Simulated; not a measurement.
Reactions of `[SiH3][GeH]1[CH2][S]1`.

Computed with an electronic-structure code on PBE0-D4/def2-TZVP structures; ΔE is electronic, products minus reactants. CBS: MP2 limit from def2 TZ/QZ plus the TZ coupled-cluster correction, frozen cores. This one scheme is used for every species. Double bonds are as drawn, so ΔE can hold a change between cis and trans. DFT in def2-TZVPP. B3LYP here is the variant with VWN-RPA as its local correlation; programs differ in this. Elements past krypton have def2 core potentials. For Ge, In, Se outer-core shells are correlated without core-valence functions, which leaves a few kJ/mol of doubt a bond. Scalar relativity is left out up to krypton. Each species was taken in one conformer, which may not be the lowest.

```
                                                                                                 reaction  CCSD(T)/CBS(def2) (kJ/mol)
`[SiH3][GeH]1[CH2][S]1` + `[OH][Al]([OH])[O][SiH3]` → `[OH][Al]([O][SiH3])[O][SiH3]` + `[CH2]1[S][GeH2]1`                         -77
                             `[SiH3][GeH]1[CH2][S]1` + `B[SiH2]N` → `B[SiH2]N[SiH3]` + `[CH2]1[S][GeH2]1`                         -25
          `[SiH3][GeH]1[CH2][S]1` + `[OH][In]([OH])[SH]` → `[OH][In]([SH])[O][SiH3]` + `[CH2]1[S][GeH2]1`                           ?
                `[SiH3][GeH]1[CH2][S]1` + `C=C1[SiH2][Se]1` → `C=C1[Se][SiH]1[SiH3]` + `[CH2]1[S][GeH2]1`                           ?
                               `[SiH3][GeH]1[CH2][S]1` + `C/N=C\N` → `C/N=C/N[SiH3]` + `[CH2]1[S][GeH2]1`                         -33
                        `[SiH3][GeH]1[CH2][S]1` + `[AlH2][SeH]` → `[AlH2][Se][SiH3]` + `[CH2]1[S][GeH2]1`                         -35
```

(1) Fill in the missing values. (Estimate.)

Largest T1 diagnostic: 0.016, for `[OH][In]([OH])[SH]`.

Results:

(1) The calculation gave: `[SiH3][GeH]1[CH2][S]1` + `[OH][In]([OH])[SH]` → `[OH][In]([SH])[O][SiH3]` + `[CH2]1[S][GeH2]1`: -75.9 kJ/mol; `[SiH3][GeH]1[CH2][S]1` + `C=C1[SiH2][Se]1` → `C=C1[Se][SiH]1[SiH3]` + `[CH2]1[S][GeH2]1`: +18.8 kJ/mol.

Wall times of runs on species here (5 to 13 atoms): PBE0-D4/def2-TZVPP single point (14 runs), 1.2 to 6 s each on 2 to 8 threads; PBE0-D4/def2-TZVP relaxation (14 runs), 8 s to 2 min each on 2 to 8 threads, plus one NVIDIA H100 GPU for one of the runs; CCSD(T)/def2-TZVPP single point (14 runs), 3.6 s to 5.4 min each on 2 to 8 threads, plus one NVIDIA H100 GPU for one of the runs; PBE0-D4/def2-TZVP vibrational analysis (10 runs), 34 s to 3.5 min each on 2 to 8 threads. They ran on various AMD EPYC, Arm Neoverse and Intel Xeon processors (where recorded). Some hosts and some GPUs were shared with other jobs. The program was a development build.
